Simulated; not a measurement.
# Two structures, one formula

The two ends of one reaction step of CH7AlFN, closed shell (PBE0-D4/def2-TZVP).

A:

| atom | x (Å) | y (Å) | z (Å) |
| --- | --- | --- | --- |
| Al1 | -0.8018 | 0.2660 | -0.2527 |
| H2 | -1.4284 | 1.6887 | 0.1221 |
| C3 | 0.7128 | 0.1368 | -1.4906 |
| F4 | -1.9108 | -0.9986 | -0.2999 |
| H5 | 0.6640 | 0.3900 | 1.9275 |
| N6 | -0.0030 | -0.2781 | 1.5559 |
| H7 | 0.4079 | 0.3838 | -2.5128 |
| H8 | 1.5194 | 0.8327 | -1.2330 |
| H9 | 1.1442 | -0.8694 | -1.5290 |
| H10 | -0.7610 | -0.3711 | 2.2254 |
| H11 | 0.4568 | -1.1808 | 1.4870 |

B:

Al1  (-0.433, -0.469, 0.010)
H2  (-1.231, 1.951, 0.308)
C3  (0.719, -0.006, -1.477)
F4  (-2.068, -0.619, -0.222)
H5  (-0.741, 1.878, 0.873)
N6  (0.167, -0.891, 1.614)
H7  (0.276, 0.781, -2.093)
H8  (1.700, 0.342, -1.141)
H9  (0.883, -0.868, -2.131)
H10  (-0.410, -1.183, 2.385)
H11  (1.139, -0.917, 1.874)
(Å)

Basis: def2-TZVPP; cores frozen in the correlated methods. B3LYP uses VWN-RPA correlation.

Problem. Which structure is lower at CCSD(T), and by how much? (Judge from chemistry; the value comes from the calculation.)

Solution. Computed: A, by 45.0 kJ/mol (electronic energy, against the other). By their contacts, A is CH₇AlFN ([CH3][AlH]([NH3])[F]) and B is a complex of CH₅AlFN ([CH3][Al]([NH2])[F]) + H₂.

All methods give the same order:

```tsv
method	E(B) − E(A) (kJ/mol)
SPW92	52.4
PBE-D4	40.6
BLYP-D4	31.8
r2SCAN-D4	42.4
B97M-V	56.2
PBE0-D4	48.3
B3LYP-D4	39.2
r2SCAN0-D4	47.6
BHLYP-D4	47.8
CAM-B3LYP-D4	44.1
wB97X-V	46.8
wB97M-V	42.5
B2PLYP	39.9
PBE-QIDH	49.4
RPA on PBE	46.0
HF	53.7
MP2	38.9
CCSD	46.9
CCSD(T)	45.0
```

T1 diagnostic: at most 0.011.

Labels in which every atom is bracketed show which atoms are joined, not bond orders.

For scale, one of the runs: CCSD(T)/def2-TZVPP, 233 basis functions, launched by `dft run in.yaml --threads 4 --pin off --events-out ev --progress --plain --max-ram 9574MiB`. The run took 69 s on 4 CPU threads of an Intel Xeon (shared host), with 4.2 GiB of host memory at its peak.
